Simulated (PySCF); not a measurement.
C5H5Tl (SMILES [Tl+].c1cc[cH-]c1), singlet, at a GFN2-xTB geometry (such geometries of metal compounds can be far from the true shape) (core potentials on Tl). Base run: B3LYP/def2-SVP (PySCF).

Input for PySCF:
```python
from pyscf import gto, scf, dft

mol = gto.Mole()
mol.atom = '''
    Tl    0.50146361    0.04908162   -0.51174752
    C    -0.66371181   -1.14674231    1.54258766
    C    -1.67374991   -1.00646535    0.56630088
    C    -1.95425989    0.36972106    0.42341775
    C    -1.11758649    1.07997407    1.31139789
    C    -0.31998391    0.14274817    2.00308293
    H    -0.33825437   -2.07553748    1.97883389
    H    -2.24523331   -1.81069084    0.13557836
    H    -2.77484365    0.78758589   -0.13418882
    H    -1.19518189    2.12856257    1.54234143
    H     0.31071309    0.35905501    2.84826128
'''
mol.basis = 'def2-svp'
mol.ecp = {'Tl': 'def2-svp'}
mol.verbose = 3
mol.build()

mf = dft.RKS(mol)
mf.xc = 'b3lyp'
mf.kernel()
```

Variants of this job, named by their change:

```csv
change,ΔE vs base (mEh),dipole (D),outcome
base,0.000,1.00,converged
auxbasis = def2-tzvp-ri,-,-,stopped with an error
auxbasis = default (with mf = mf.density_fit()),-0.032,1.00,converged
auxbasis = cc-pvqz-jkfit,-,-,stopped with an error
auxbasis = cc-pvtz-jkfit,-,-,stopped with an error
auxbasis = def2-universal-jfit,___,___,converged
auxbasis = cc-pvtz-ri,-,-,stopped with an error
"exchange = seminumerical (SGX) (with mf = sgx.sgx_fit(mf, auxbasis='def2-universal-jfit'); with mf.with_df.dfj = True)",-0.286,0.99,converged
auxbasis = def2-universal-jkfit,-0.032,1.00,converged
auxbasis = def2-svp-ri,-,-,stopped with an error
```

Question: Fill in the missing entries.

Answer: 
- auxbasis = def2-universal-jfit, ΔE vs base (mEh): 348.2
- auxbasis = def2-universal-jfit, dipole (D): 0.87

A fitting set is made for a task (jfit for Coulomb, jkfit for Coulomb and exchange, ri for correlation) and for a family of orbital bases.

- auxbasis = def2-tzvp-ri: ended with `pyscf.lib.exceptions.BasisNotFoundError: Basis set not found for Tl in def2-tzvp-ri`
- auxbasis = cc-pvqz-jkfit: ended with `pyscf.lib.exceptions.BasisNotFoundError: Basis set not found for Tl in cc-pvqz-jkfit`
- auxbasis = cc-pvtz-jkfit: ended with `pyscf.lib.exceptions.BasisNotFoundError: Basis set not found for Tl in cc-pvtz-jkfit`
